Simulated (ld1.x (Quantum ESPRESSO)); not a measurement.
## Building the TM potential for Au (Z = 79) (LDA (PZ), scalar-relativistic).

```
Element                 : Au
Generator               : ld1.x (Quantum ESPRESSO) 7.5
Type                    : norm-conserving Troullier–Martins (Kleinman–Bylander form)
Functional              : LDA (PZ)
Relativity              : scalar-relativistic
Frozen core             : [Kr] 4d10 4f14
Valence charge          : 19
Reference configuration : 5s2 5p6 5d10 6s1 6p0
Partial waves           : 5s (bound): rc 1.60 bohr; 5p (bound): rc 1.65 bohr; 5d (bound): rc 2.05 bohr
Local potential         : the d channel
Core correction         : none
```

Occupied shells without a wave of their own: 6s. They enter only through the test configuration that unscreens the potential.

Q: Does the generator finish with these settings?

A: Yes, a potential is produced.

Q: Estimate the cutoffs (Ry, on a coarse ladder) from which the occupation-weighted sum of valence levels, in a spherical-Bessel basis at the reference potential, stays within 10 and 1 mRy of its value at 400 Ry.

A: 55 Ry and 80 Ry.

Q: Does the potential have ghost states?

A: No extra level below or beside the all-electron valence levels (s, p, d, f tested).

Q: Tests: 5s2 5p6 5d10 6s0 6p0; 5s2 5p6 5d9 6s0 6p0; 5s2 5p6 5d8 6s0 6p0; 5s2 5p6 5d10 6s0 6p1; 5s1 5p6 5d10 6s1 6p0; 5s2 5p6 5d7 6s0 6p0; 5s2 5p5 5d10 6s1 6p0. Which has the largest error in its energy relative to the reference configuration, and how large is it?

A: 5s2 5p6 5d7 6s0 6p0, with +712 meV (all-electron minus pseudo) on +113.44 eV.

Cost: the run behind this needed 5.8 s (wall time) on one thread (processor not recorded).
